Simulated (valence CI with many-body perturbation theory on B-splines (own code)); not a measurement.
## Rf LXXIII: E2, M1 decay

Computed by relativistic CI+MBPT: four valence electrons over a frozen Dirac-Fock core [Ar] 3d10, a basis of 11 s, 11 p, 9 d, 7 f, 5 g, 2 h, 1 i functions for each j, with the one-electron correlation potential Σ1 (screened to all orders), the two-electron term Σ2, the three-electron term Σ3, Breit, model QED; selected single and double excitations, second order for the rest (own B-spline code, finite nucleus).

No measured spectrum was set against this ion. As an estimate, large intervals hold to a few tenths of a per cent, small ones and those within an open d or f shell to about a per cent.

Lines 1 to 16 of 16 in falling wavelength, among levels below 1881.1 eV, chosen from the decays that carry over 1 % of a level's rate. Wavelengths and rates use the calculated energies. Electric multipoles are in the length gauge, E1 and E2 with the static RPA response of the core. Weak lines are less certain than strong ones. Lines between different terms over intervals too small for the method are left out, as are lines whose strength nearly cancels.

Levels are named by their leading jj configuration (3d3/2^4 stands for four electrons in 3d with j = 3/2), which in mixed levels can hold well under half, so a name can repeat and another be missing. Letters in brackets count levels of one name in rising energy.

| λ vac (nm) | Upper | Lower | Type | A (s⁻¹) | Branch % |
| --- | --- | --- | --- | --- | --- |
| 2.133 | (4s 4p1/2 4p3/2 4d5/2) J=4 [a] | (4s 4p1/2^2 4d5/2) J=3 | M1 | 1.02e+09 | 1.3 |
| 2.058 | (4s^2 4p3/2 4d5/2) J=4 | (4s^2 4p1/2 4d5/2) J=3 | M1 | 9.88e+08 | 30.0 |
| 2.058 | (4s^2 4p3/2 4d5/2) J=4 | (4s^2 4p1/2 4d5/2) J=3 | E2 | 9.22e+07 | 2.8 |
| 2.051 | (4s^2 4p3/2 4d5/2) J=4 | (4s^2 4p1/2 4d5/2) J=2 | E2 | 1.67e+08 | 5.1 |
| 2.029 | (4s^2 4p1/2 4p3/2) J=1 | (4s^2 4p1/2^2) J=0 | M1 | 1.29e+09 | 100.0 |
| 2.012 | (4s^2 4p3/2^2) J=2 | (4s^2 4p1/2 4p3/2) J=2 | M1 | 9.85e+08 | 11.4 |
| 2.012 | (4s^2 4p3/2^2) J=2 | (4s^2 4p1/2 4p3/2) J=2 | E2 | 3.98e+08 | 4.6 |
| 2.007 | (4s^2 4p1/2 4p3/2) J=2 | (4s^2 4p1/2^2) J=0 | E2 | 2.31e+08 | 100.0 |
| 1.991 | (4s^2 4p3/2^2) J=2 | (4s^2 4p1/2 4p3/2) J=1 | M1 | 9.91e+08 | 11.5 |
| 1.991 | (4s^2 4p3/2^2) J=2 | (4s^2 4p1/2 4p3/2) J=1 | E2 | 1.68e+08 | 1.9 |
| 1.964 | (4s^2 4p3/2^2) J=0 | (4s^2 4p1/2 4p3/2) J=2 | E2 | 6.44e+08 | 11.0 |
| 1.944 | (4s^2 4p3/2^2) J=0 | (4s^2 4p1/2 4p3/2) J=1 | M1 | 2.11e+09 | 36.1 |
| 1.170 | (4s 4p1/2 4p3/2 4d3/2) J=4 | (4s^2 4p1/2 4p3/2) J=2 | E2 | 2.98e+09 | 2.3 |
| 1.160 | (4s 4p1/2^2 4d3/2) J=2 | (4s^2 4p1/2^2) J=0 | E2 | 3.49e+09 | 2.0 |
| 1.005 | (4s^2 4p3/2^2) J=2 | (4s^2 4p1/2^2) J=0 | E2 | 1.20e+08 | 1.4 |
| 0.9544 | (4s^2 4p1/2 4f5/2) J=2 | (4s^2 4p1/2^2) J=0 | E2 | 1.15e+10 | 1.1 |

The run behind this took 3.1 min of wall time on one thread of Arm Neoverse V2. The host was shared with other jobs, which can slow a run.
